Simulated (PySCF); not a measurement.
PySCF input for Be(Et)2 cation (C₄H₁₀Be), SMILES C[CH2][Be][CH2]C (connectivity only; charge and spin as stated), charge +1, multiplicity 2, PBE/def2-TZVP. Geometry: PBE0-D3(BJ)/def2-SVP. The multiplicity is an assumed one; no other spin state was optimised. The isomer is the one that the SMILES or the coordinates give; other isomers of the formula were not compared. The values are those of a single conformer.

```python
import numpy as np
from pyscf import gto, scf, dft, lo
from pyscf.data import radii
from pyscf.prop.polarizability import uks as pol

mol = gto.M(
    atom='''
    Be    0.00000000   -0.00000000    0.21706755
    C     0.62588708   -1.64436071    0.21423522
    C    -0.34496017   -2.68682466   -0.24515269
    H     0.93187755   -1.71694491    1.27620066
    H     1.50787203   -1.49755171   -0.43887203
    H    -0.65738293   -2.56730845   -1.29294459
    H    -1.22939771   -2.78198360    0.40180141
    H     0.17316934   -3.67126429   -0.19481573
    C    -0.62588708    1.64436070    0.21423522
    C     0.34496016    2.68682467   -0.24515269
    H    -0.93187752    1.71694490    1.27620067
    H    -1.50787203    1.49755172   -0.43887202
    H     0.65738292    2.56730846   -1.29294460
    H     1.22939772    2.78198359    0.40180140
    H    -0.17316934    3.67126429   -0.19481572
    ''',
    basis='def2-TZVP',
    charge=1,
    spin=1,
    max_memory=1600,
    verbose=4,
)
mf = dft.UKS(mol, xc='pbe').density_fit(auxbasis='def2-universal-jkfit')
mf.grids.level = 3
mf.conv_tol = 1e-10
mf.max_cycle = 100
mf.kernel()
fine, coarse = mf.grids, dft.Grids(mol).set(level=1).build(with_non0tab=True)
for _ in range(3):  # follow internal instabilities
    mf.grids = coarse
    mo, _, stable, _ = mf.stability(return_status=True, nroots=4)
    mf.grids = fine
    if stable:
        break
    mf.kernel(mf.make_rdm1(mo, mf.mo_occ))
mf.analyze()

# [left out here: the lines that compute and print the populations, bond orders and multipoles]
```

Output:

```
[...]
spin density of  9 C =      0.03403
spin density of  10 H =      0.00511
spin density of  11 H =      0.00442
spin density of  12 H =      0.00707
spin density of  13 H =      0.00710
spin density of  14 H =      0.06205
 ** Mulliken pop alpha/beta on meta-lowdin orthogonal AOs **
 ** Mulliken pop       alpha | beta **
pop of  0 Be 1s        0.99984 | 0.99985
pop of  0 Be 2s        0.34715 | 0.38511
pop of  0 Be 3s        0.00284 | 0.00241
pop of  0 Be 4s        0.00004 | 0.00004
pop of  0 Be 5s        0.00018 | 0.00017
pop of  0 Be 2px       0.00548 | 0.00345
pop of  0 Be 2py       0.02161 | 0.00355
pop of  0 Be 2pz       0.00544 | 0.00550
pop of  0 Be 3px       0.00402 | 0.00277
pop of  0 Be 3py       0.01797 | 0.00415
pop of  0 Be 3pz       0.00282 | 0.00265
pop of  0 Be 4px       0.00016 | 0.00004
pop of  0 Be 4py       0.00088 | 0.00020
pop of  0 Be 4pz       0.00001 | 0.00000
pop of  0 Be 3dxy      0.00023 | 0.00018
pop of  0 Be 3dyz      0.00006 | 0.00005
pop of  0 Be 3dz^2     0.00017 | 0.00011
pop of  0 Be 3dxz      0.00017 | 0.00017
pop of  0 Be 3dx2-y2    0.00044 | 0.00030
pop of  1 C 1s        0.99992 | 0.99993
pop of  1 C 2s        0.57374 | 0.55372
pop of  1 C 3s        0.00185 | 0.00082
pop of  1 C 4s        0.00204 | 0.00083
pop of  1 C 5s        0.00032 | 0.00008
pop of  1 C 2px       0.60756 | 0.51033
pop of  1 C 2py       0.69128 | 0.44636
pop of  1 C 2pz       0.57776 | 0.57252
pop of  1 C 3px       0.00129 | 0.00089
pop of  1 C 3py       0.00272 | 0.00080
pop of  1 C 3pz       0.00071 | 0.00068
pop of  1 C 4px       0.00046 | 0.00017
pop of  1 C 4py       0.00237 | 0.00053
pop of  1 C 4pz       0.00015 | 0.00014
pop of  1 C 3dxy      0.00226 | 0.00057
pop of  1 C 3dyz      0.00049 | 0.00047
pop of  1 C 3dz^2     0.00185 | 0.00062
pop of  1 C 3dxz      0.00045 | 0.00045
pop of  1 C 3dx2-y2    0.00262 | 0.00039
pop of  1 C 4dxy      0.00055 | 0.00024
pop of  1 C 4dyz      0.00024 | 0.00024
pop of  1 C 4dz^2     0.00032 | 0.00013
pop of  1 C 4dxz      0.00014 | 0.00015
pop of  1 C 4dx2-y2    0.00064 | 0.00036
pop of  1 C 4f-3      0.00012 | 0.00004
pop of  1 C 4f-2      0.00007 | 0.00008
pop of  1 C 4f-1      0.00019 | 0.00005
pop of  1 C 4f+0      0.00028 | 0.00026
pop of  1 C 4f+1      0.00025 | 0.00020
pop of  1 C 4f+2      0.00008 | 0.00007
pop of  1 C 4f+3      0.00041 | 0.00023
pop of  2 C 1s        0.99992 | 0.99992
pop of  2 C 2s        0.51514 | 0.51695
pop of  2 C 3s        0.00132 | 0.00116
pop of  2 C 4s        0.00072 | 0.00064
pop of  2 C 5s        0.00004 | 0.00003
pop of  2 C 2px       0.54755 | 0.54022
pop of  2 C 2py       0.53795 | 0.50942
pop of  2 C 2pz       0.57162 | 0.57293
pop of  2 C 3px       0.00151 | 0.00141
pop of  2 C 3py       0.00123 | 0.00083
pop of  2 C 3pz       0.00136 | 0.00132
pop of  2 C 4px       0.00016 | 0.00014
pop of  2 C 4py       0.00037 | 0.00023
pop of  2 C 4pz       0.00011 | 0.00010
pop of  2 C 3dxy      0.00060 | 0.00051
pop of  2 C 3dyz      0.00017 | 0.00017
pop of  2 C 3dz^2     0.00058 | 0.00055
pop of  2 C 3dxz      0.00053 | 0.00052
pop of  2 C 3dx2-y2    0.00027 | 0.00019
pop of  2 C 4dxy      0.00006 | 0.00006
pop of  2 C 4dyz      0.00003 | 0.00002
pop of  2 C 4dz^2     0.00010 | 0.00010
pop of  2 C 4dxz      0.00011 | 0.00010
pop of  2 C 4dx2-y2    0.00010 | 0.00006
pop of  2 C 4f-3      0.00003 | 0.00002
pop of  2 C 4f-2      0.00005 | 0.00005
pop of  2 C 4f-1      0.00006 | 0.00006
pop of  2 C 4f+0      0.00028 | 0.00028
pop of  2 C 4f+1      0.00027 | 0.00026
pop of  2 C 4f+2      0.00007 | 0.00006
pop of  2 C 4f+3      0.00042 | 0.00033
pop of  3 H 1s        0.41862 | 0.41413
pop of  3 H 2s        0.00236 | 0.00182
pop of  3 H 3s        0.00147 | 0.00141
pop of  3 H 2px       0.00005 | 0.00007
pop of  3 H 2py       0.00008 | 0.00011
pop of  3 H 2pz       0.00035 | 0.00027
pop of  4 H 1s        0.41854 | 0.41472
pop of  4 H 2s        0.00232 | 0.00180
pop of  4 H 3s        0.00146 | 0.00141
pop of  4 H 2px       0.00022 | 0.00024
pop of  4 H 2py       0.00009 | 0.00009
pop of  4 H 2pz       0.00017 | 0.00011
pop of  5 H 1s        0.42400 | 0.41705
pop of  5 H 2s        0.00235 | 0.00226
pop of  5 H 3s        0.00142 | 0.00141
pop of  5 H 2px       0.00005 | 0.00005
pop of  5 H 2py       0.00002 | 0.00002
pop of  5 H 2pz       0.00030 | 0.00029
pop of  6 H 1s        0.42394 | 0.41697
pop of  6 H 2s        0.00236 | 0.00226
pop of  6 H 3s        0.00143 | 0.00141
pop of  6 H 2px       0.00022 | 0.00023
pop of  6 H 2py       0.00004 | 0.00004
pop of  6 H 2pz       0.00011 | 0.00009
pop of  7 H 1s        0.43274 | 0.37110
pop of  7 H 2s        0.00279 | 0.00252
pop of  7 H 3s        0.00153 | 0.00146
pop of  7 H 2px       0.00010 | 0.00005
pop of  7 H 2py       0.00028 | 0.00026
pop of  7 H 2pz       0.00002 | 0.00002
pop of  8 C 1s        0.99992 | 0.99993
pop of  8 C 2s        0.57374 | 0.55372
pop of  8 C 3s        0.00185 | 0.00082
pop of  8 C 4s        0.00204 | 0.00083
pop of  8 C 5s        0.00032 | 0.00008
pop of  8 C 2px       0.60756 | 0.51033
pop of  8 C 2py       0.69128 | 0.44636
pop of  8 C 2pz       0.57776 | 0.57252
pop of  8 C 3px       0.00129 | 0.00089
pop of  8 C 3py       0.00272 | 0.00080
pop of  8 C 3pz       0.00071 | 0.00068
pop of  8 C 4px       0.00046 | 0.00017
pop of  8 C 4py       0.00237 | 0.00053
pop of  8 C 4pz       0.00015 | 0.00014
pop of  8 C 3dxy      0.00226 | 0.00057
pop of  8 C 3dyz      0.00049 | 0.00047
pop of  8 C 3dz^2     0.00185 | 0.00062
pop of  8 C 3dxz      0.00045 | 0.00045
pop of  8 C 3dx2-y2    0.00262 | 0.00039
pop of  8 C 4dxy      0.00055 | 0.00024
pop of  8 C 4dyz      0.00024 | 0.00024
pop of  8 C 4dz^2     0.00032 | 0.00013
pop of  8 C 4dxz      0.00014 | 0.00015
pop of  8 C 4dx2-y2    0.00064 | 0.00036
pop of  8 C 4f-3      0.00012 | 0.00004
pop of  8 C 4f-2      0.00007 | 0.00008
pop of  8 C 4f-1      0.00019 | 0.00005
pop of  8 C 4f+0      0.00028 | 0.00026
pop of  8 C 4f+1      0.00025 | 0.00020
pop of  8 C 4f+2      0.00008 | 0.00007
pop of  8 C 4f+3      0.00041 | 0.00023
pop of  9 C 1s        0.99992 | 0.99992
pop of  9 C 2s        0.51514 | 0.51695
pop of  9 C 3s        0.00132 | 0.00116
pop of  9 C 4s        0.00072 | 0.00064
pop of  9 C 5s        0.00004 | 0.00003
pop of  9 C 2px       0.54755 | 0.54022
pop of  9 C 2py       0.53795 | 0.50942
pop of  9 C 2pz       0.57162 | 0.57293
pop of  9 C 3px       0.00151 | 0.00141
pop of  9 C 3py       0.00123 | 0.00083
pop of  9 C 3pz       0.00136 | 0.00132
pop of  9 C 4px       0.00016 | 0.00014
pop of  9 C 4py       0.00037 | 0.00023
pop of  9 C 4pz       0.00011 | 0.00010
pop of  9 C 3dxy      0.00060 | 0.00051
pop of  9 C 3dyz      0.00017 | 0.00017
pop of  9 C 3dz^2     0.00058 | 0.00055
pop of  9 C 3dxz      0.00053 | 0.00052
pop of  9 C 3dx2-y2    0.00027 | 0.00019
pop of  9 C 4dxy      0.00006 | 0.00006
pop of  9 C 4dyz      0.00003 | 0.00002
pop of  9 C 4dz^2     0.00010 | 0.00010
pop of  9 C 4dxz      0.00011 | 0.00010
pop of  9 C 4dx2-y2    0.00010 | 0.00006
pop of  9 C 4f-3      0.00003 | 0.00002
pop of  9 C 4f-2      0.00005 | 0.00005
pop of  9 C 4f-1      0.00006 | 0.00006
pop of  9 C 4f+0      0.00028 | 0.00028
pop of  9 C 4f+1      0.00027 | 0.00026
pop of  9 C 4f+2      0.00007 | 0.00006
pop of  9 C 4f+3      0.00042 | 0.00033
pop of  10 H 1s        0.41862 | 0.41413
pop of  10 H 2s        0.00236 | 0.00182
pop of  10 H 3s        0.00147 | 0.00141
pop of  10 H 2px       0.00005 | 0.00007
pop of  10 H 2py       0.00008 | 0.00011
pop of  10 H 2pz       0.00035 | 0.00027
pop of  11 H 1s        0.41854 | 0.41472
pop of  11 H 2s        0.00232 | 0.00180
pop of  11 H 3s        0.00146 | 0.00141
pop of  11 H 2px       0.00022 | 0.00024
pop of  11 H 2py       0.00009 | 0.00009
pop of  11 H 2pz       0.00017 | 0.00011
pop of  12 H 1s        0.42400 | 0.41705
pop of  12 H 2s        0.00235 | 0.00226
pop of  12 H 3s        0.00142 | 0.00141
pop of  12 H 2px       0.00005 | 0.00005
pop of  12 H 2py       0.00002 | 0.00002
pop of  12 H 2pz       0.00030 | 0.00029
pop of  13 H 1s        0.42394 | 0.41697
pop of  13 H 2s        0.00236 | 0.00226
pop of  13 H 3s        0.00143 | 0.00141
pop of  13 H 2px       0.00022 | 0.00023
pop of  13 H 2py       0.00004 | 0.00004
pop of  13 H 2pz       0.00011 | 0.00009
pop of  14 H 1s        0.43274 | 0.37110
pop of  14 H 2s        0.00279 | 0.00252
pop of  14 H 3s        0.00153 | 0.00146
pop of  14 H 2px       0.00010 | 0.00005
pop of  14 H 2py       0.00028 | 0.00026
pop of  14 H 2pz       0.00002 | 0.00002
In total            19.00000 | 18.00000
 [note: PySCF takes these on meta-Lowdin orbitals]
 ** Mulliken atomic charges   ( Nelec_alpha | Nelec_beta ) **
charge of  0Be =      1.17979  (     1.40949      1.41071 )
charge of  1C =     -0.56548  (     3.47315      3.09233 )
charge of  2C =     -0.33136  (     3.18270      3.14866 )
charge of  3H =      0.15926  (     0.42292      0.41781 )
charge of  4H =      0.15885  (     0.42279      0.41837 )
charge of  5H =      0.15078  (     0.42815      0.42107 )
charge of  6H =      0.15090  (     0.42810      0.42100 )
charge of  7H =      0.18716  (     0.43745      0.37540 )
charge of  8C =     -0.56548  (     3.47315      3.09233 )
charge of  9C =     -0.33136  (     3.18270      3.14866 )
charge of  10H =      0.15926  (     0.42292      0.41781 )
charge of  11H =      0.15885  (     0.42279      0.41837 )
charge of  12H =      0.15078  (     0.42815      0.42107 )
charge of  13H =      0.15090  (     0.42810      0.42100 )
charge of  14H =      0.18716  (     0.43745      0.37540 )

WARN: System has nonzero charge 1; the dipole moment is origin-dependent.
Location of origin: [0. 0. 0.]

Dipole moment(X, Y, Z, Debye): -0.00000,  0.00001,  0.43948
Mulliken charges [ 0.2533 -0.1429 -0.3739  0.1757  0.1761  0.1695  0.1701  0.1987 -0.1429
 -0.3739  0.1757  0.1761  0.1695  0.1701  0.1987] spin [0.2093 0.2645 0.0298 0.0098 0.0088 0.0081 0.0081 0.0663 0.2645 0.0298
 0.0098 0.0088 0.0081 0.0081 0.0663]
lowdin charges [ 0.3828 -0.2661 -0.2781  0.1874  0.1868  0.1494  0.1495  0.1798 -0.2661
 -0.2781  0.1874  0.1868  0.1494  0.1495  0.1798] spin [0.1448 0.2763 0.0665 0.0117 0.0112 0.0065 0.0065 0.049  0.2763 0.0665
 0.0117 0.0112 0.0065 0.0065 0.049 ]
meta_lowdin charges [ 1.1798 -0.5655 -0.3314  0.1593  0.1588  0.1508  0.1509  0.1872 -0.5655
 -0.3314  0.1593  0.1588  0.1508  0.1509  0.1872] spin [-0.0012  0.3808  0.034   0.0051  0.0044  0.0071  0.0071  0.0621  0.3808
  0.034   0.0051  0.0044  0.0071  0.0071  0.0621]
bond order Be1-C2: Mayer 0.904, Wiberg (Lowdin) 0.884
bond order Be1-C3: Mayer 0.076, Wiberg (Lowdin) 0.180
bond order C2-C3: Mayer 1.075, Wiberg (Lowdin) 1.401
bond order Be1-H4: Mayer 0.056, Wiberg (Lowdin) 0.116
bond order C2-H4: Mayer 0.881, Wiberg (Lowdin) 0.804
bond order Be1-H5: Mayer 0.057, Wiberg (Lowdin) 0.116
bond order C2-H5: Mayer 0.880, Wiberg (Lowdin) 0.804
bond order C3-H6: Mayer 0.942, Wiberg (Lowdin) 0.882
bond order C3-H7: Mayer 0.942, Wiberg (Lowdin) 0.882
bond order C3-H8: Mayer 0.872, Wiberg (Lowdin) 0.816
bond order Be1-C9: Mayer 0.904, Wiberg (Lowdin) 0.884
bond order C2-C9: Mayer 0.149, Wiberg (Lowdin) 0.168
bond order Be1-C10: Mayer 0.076, Wiberg (Lowdin) 0.180
bond order C9-C10: Mayer 1.075, Wiberg (Lowdin) 1.401
bond order Be1-H11: Mayer 0.056, Wiberg (Lowdin) 0.116
bond order C9-H11: Mayer 0.881, Wiberg (Lowdin) 0.804
bond order Be1-H12: Mayer 0.057, Wiberg (Lowdin) 0.116
bond order C9-H12: Mayer 0.880, Wiberg (Lowdin) 0.804
bond order C10-H13: Mayer 0.942, Wiberg (Lowdin) 0.882
bond order C10-H14: Mayer 0.942, Wiberg (Lowdin) 0.882
bond order C10-H15: Mayer 0.872, Wiberg (Lowdin) 0.816
dipole / D [-0.      0.      0.4395] traceless quadrupole (Buckingham) / D A [[-8.9674 -1.2034 -0.    ]
 [-1.2034 18.3622  0.    ]
 [-0.      0.     -9.3947]]
ESP charges [ 0.4455 -0.0631 -0.3183  0.1063  0.1071  0.1359  0.1326  0.1768 -0.0631
 -0.3183  0.1063  0.1071  0.1359  0.1326  0.1768]
Isotropic polarizability 105.093708405
Polarizability anisotropy 147.47634568
 [note: in bohr^3; PySCF takes this from the diagonal elements only, so it depends on the axes and leaves out the xy element, -12.85]
```

Self-consistency was reached.
